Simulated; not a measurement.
Pa, 91 electrons, occupied as [Rn] 5f2 6d2 7s1 (not the ground configuration).

All-electron calculation, scalar-relativistic Kohn-Sham, PBEsol, spin-polarised, spherical densities, finite nucleus; open shells are filled with parallel spins first (spin-orbit coupling, left out, can overturn this in heavy ions); Fermi nuclear charge, rms radius 5.6995 fm. Program: a radial shooting solver on a logarithmic mesh with Libxc functionals.

Energy parts (hartree):
total: -27183.9131
kinetic: 31783.9245
electron-nucleus: -68660.3044
Hartree: 10148.4310
exchange-correlation: -455.9643

Orbitals (lengths in bohr, moments of r in powers of bohr):
orbital,occ.,eigenvalue (hartree),<r^2>,<r^4>
1s up,1,-4147.195,0.0002703,2.079e-07
1s down,1,-4147.195,0.0002703,2.079e-07
2s up,1,-772.2551,0.004043,0.00002862
2s down,1,-772.2541,0.004043,0.00002862
2p up,3,-644.5028,0.003592,0.00002574
2p down,3,-644.5019,0.003592,0.00002574
3s up,1,-194.2021,0.02589,0.001011
3s down,1,-194.1965,0.02589,0.001011
3p up,3,-158.6159,0.02764,0.001195
3p down,3,-158.6100,0.02763,0.001195
3d up,5,-127.0890,0.02299,0.0009213
3d down,5,-127.0842,0.02299,0.0009212
4s up,1,-49.06368,0.1199,0.02059
4s down,1,-49.05919,0.1199,0.02059
4p up,3,-37.42548,0.1396,0.02844
4p down,3,-37.42151,0.1396,0.02844
4d up,5,-25.49722,0.1527,0.03596
4d down,5,-25.49286,0.1527,0.03595
4f up,7,-12.78594,0.1539,0.04258
4f down,7,-12.77970,0.1539,0.04252
5s up,1,-10.78011,0.5204,0.3800
5s down,1,-10.75928,0.5195,0.3787
5p up,3,-7.20663,0.6624,0.6277
5p down,3,-7.17929,0.6608,0.6246
5d up,5,-3.39604,0.9353,1.328
5d down,5,-3.36062,0.9317,1.318
5f up,2,-0.07070,3.608,39.61
5f down,0,-0.01901,3.422,36.48
6s up,1,-1.65736,2.556,9.410
6s down,1,-1.60685,2.542,9.291
6p up,3,-0.80856,3.967,23.82
6p down,3,-0.75313,3.916,23.16
6d up,2,-0.08765,13.61,362.2
7s up,1,-0.15791,18.96,552.8

The highest occupied level is 5f up at -1.924 eV. Spin moment in Bohr magnetons: 5. The spin density at the nucleus is 117.5 e/bohr^3 (1s 0.4, 2s -0.7, 3s -2.9, 4s 2.9, 5s -14.6, 6s -5.1, 7s 137.5). Summed over all electrons, <r^2> = 101.7 bohr^2, which gives a Langevin (diamagnetic) susceptibility term of -80.6 x 10^-6 cm^3/mol. The density falls to 0.001 e/bohr^3 at r = 5.25 bohr.

Time and hardware: the run behind this took 0.34 s of wall time on one thread (processor not recorded).
